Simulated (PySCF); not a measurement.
4-formylbenzonitrile, C8H5NO.
Bonds: N1–C2 (triple), C2–C3, C3–C4 (aromatic), C4–C5 (aromatic), C5–C6 (aromatic), C6–C7, C7–O8 (double), C6–C9 (aromatic), C9–C10 (aromatic), C3–C10 (aromatic). Hydrogens: H11 on C4; H12 on C5; H13 on C7; H14 on C9; H15 on C10.

All values: PBE0/pcSseg-1 and B3LYP/def2-SVPD (PySCF, non-relativistic), on one gas-phase PBE0-D3(BJ)/def2-SVP geometry that isn't relaxed in the solvent. The solvent is an IEF-PCM continuum (Bondi radii, 1.10 Å for H, scaled by 1.2). The model holds no explicit solvent molecules, cavitation or dispersion.

Gas phase at PBE0/pcSseg-1: HOMO -8.11 eV, LUMO -2.82 eV, dipole 2.57 D.

Question: What does the continuum do to the energy, the frontier levels and the dipole at PBE0/pcSseg-1 in chloroform, dichloromethane and dimethylsulfoxide?

Answer: 
```tsv
solvent	ε	E(solvent) − E(gas) (kcal/mol)	polarisation term (kcal/mol)	distortion of the solute (kcal/mol)	HOMO (eV)	LUMO (eV)	dipole (D)
chloroform	4.711	-6.63	-7.64	1.01	-7.97	-2.63	3.29
dichloromethane	8.93	-7.92	-9.37	1.45	-7.95	-2.60	3.44
dimethylsulfoxide	46.83	-9.23	-11.21	1.98	-7.94	-2.58	3.60
```

Polarisation term: ½ Σ q·V over the induced surface charges. Distortion: the rise of the solute's own energy as its density leaves the gas-phase optimum. From chloroform to dimethylsulfoxide the lowering changes by a factor 1.39, Onsager's factor (ε − 1)/(2ε + 1) by 1.36 and ε itself by 9.9.

Question: Which radius a makes the point-dipole formula ΔE = −[(ε − 1)/(2ε + 1)]·μ²/a³ give the value in dimethylsulfoxide, with the gas-phase dipole?

Answer: μ = 1.010 au and |ΔE| = 0.01471 Eh give a = 1.71 Å; the farthest nucleus lies 4.18 Å from the centroid of the nuclei, so such a sphere wouldn't even hold the nuclei. The formula assumes a rigid point dipole at the centre of a sphere.

Question: Which Hirshfeld charges (PBE0/pcSseg-1) respond most in chloroform (means over atoms taken as equivalent)?

Answer: 
```json
{"atoms": "N1", "environment": "nitrile nitrogen", "gas (e)": "-0.205", "solvent (e)": "-0.248", "change": "-0.043"}
{"atoms": "O8", "environment": "aldehyde oxygen", "gas (e)": "-0.211", "solvent (e)": "-0.240", "change": "-0.029"}
{"atoms": "H13", "environment": "formyl hydrogen", "gas (e)": "+0.046", "solvent (e)": "+0.058", "change": "+0.012"}
{"atoms": "C2", "environment": "nitrile carbon", "gas (e)": "+0.079", "solvent (e)": "+0.090", "change": "+0.011"}
{"atoms": "H11/H15", "environment": "aromatic hydrogen", "gas (e)": "+0.067", "solvent (e)": "+0.074", "change": "+0.007"}
{"atoms": "C7", "environment": "aldehyde carbon", "gas (e)": "+0.126", "solvent (e)": "+0.133", "change": "+0.007"}
{"atoms": "H12/H14", "environment": "aromatic hydrogen", "gas (e)": "+0.061", "solvent (e)": "+0.067", "change": "+0.006"}
{"atoms": "C4/C10", "environment": "aromatic CH carbon", "gas (e)": "-0.025", "solvent (e)": "-0.021", "change": "+0.004"}
{"atoms": "C5/C9", "environment": "aromatic CH carbon", "gas (e)": "-0.026", "solvent (e)": "-0.023", "change": "+0.003"}
{"atoms": "C3", "environment": "substituted aromatic carbon", "gas (e)": "+0.021", "solvent (e)": "+0.019", "change": "-0.002"}
{"atoms": "C6", "environment": "substituted aromatic carbon", "gas (e)": "-0.009", "solvent (e)": "-0.008", "change": "+0.001"}
```

Question: Which Mayer bond orders change most in chloroform?

Answer: 
```tsv
bond	length (Å)	gas	solvent	change
C7–O8	1.204	2.006	1.982	-0.024
C5–C6	1.400	1.367	1.353	-0.014
C6–C7	1.483	1.001	1.014	+0.013
C10–C3	1.403	1.367	1.356	-0.011
N1–C2	1.159	3.015	3.025	+0.010
C2–C3	1.432	1.035	1.044	+0.009
C3–C4	1.406	1.343	1.335	-0.008
C4–C5	1.386	1.450	1.456	+0.006
```

Question: How do the nuclear quadrupole coupling constants eQVzz/h respond in chloroform?

Answer: 
```
  nucleus  Q (barn)  gas (MHz)  solvent (MHz)  η gas  η solvent
14N at N1   0.02044      -4.59          -4.30   0.05       0.08
17O at O8   -0.0256      12.06          11.85   0.55       0.50
```

Gas phase at B3LYP/def2-SVPD: HOMO -7.88 eV, LUMO -3.05 eV, dipole 2.51 D.

Question: What does the continuum do to the energy, the frontier levels and the dipole at B3LYP/def2-SVPD in chloroform and dichloromethane?

Answer: 
| solvent | ε | E(solvent) − E(gas) (kcal/mol) | polarisation term (kcal/mol) | distortion of the solute (kcal/mol) | HOMO (eV) | LUMO (eV) | dipole (D) |
| --- | --- | --- | --- | --- | --- | --- | --- |
| chloroform | 4.711 | -6.74 | -7.89 | 1.15 | -7.76 | -2.85 | 3.24 |
| dichloromethane | 8.93 | -8.06 | -9.72 | 1.66 | -7.74 | -2.81 | 3.40 |

Question: How does the static polarisability (B3LYP/def2-SVPD, frozen core, with the continuum's full static response) change?

Answer: 
```json
{"medium": "gas", "isotropic (au)": "105.3", "principal values (au)": "54.8, 97.5, 163.7", "⟨r²⟩ of the electrons (bohr²)": "1657.0"}
{"medium": "chloroform", "isotropic (au)": "134.5", "principal values (au)": "67.0, 126.3, 210.0", "⟨r²⟩ of the electrons (bohr²)": "1660.2"}
{"medium": "dichloromethane", "isotropic (au)": "141.2", "principal values (au)": "70.6, 133.3, 219.6", "⟨r²⟩ of the electrons (bohr²)": "1660.9"}
```

The isotropic value in dichloromethane is 1.34 times the gas-phase one; no cavity-field correction is applied. ⟨r²⟩ is taken about the centre of nuclear charge.

Shape of the structure used: `[N:1]#[C:2][c:3]1[cH:4][cH:5][c:6]([CH:7]=[O:8])[cH:9][cH:10]1`: C5–C6–C7–O8 1°.

Wall times with 15 atoms in the input: PBE0/pcSseg-1 NMR shielding (4 runs), 24 to 29 s each; TDDFT B3LYP/def2-SVPD (3 runs), 49 s to 5.3 min each. They ran on one thread (processor not recorded). This isn't a like-for-like benchmark.
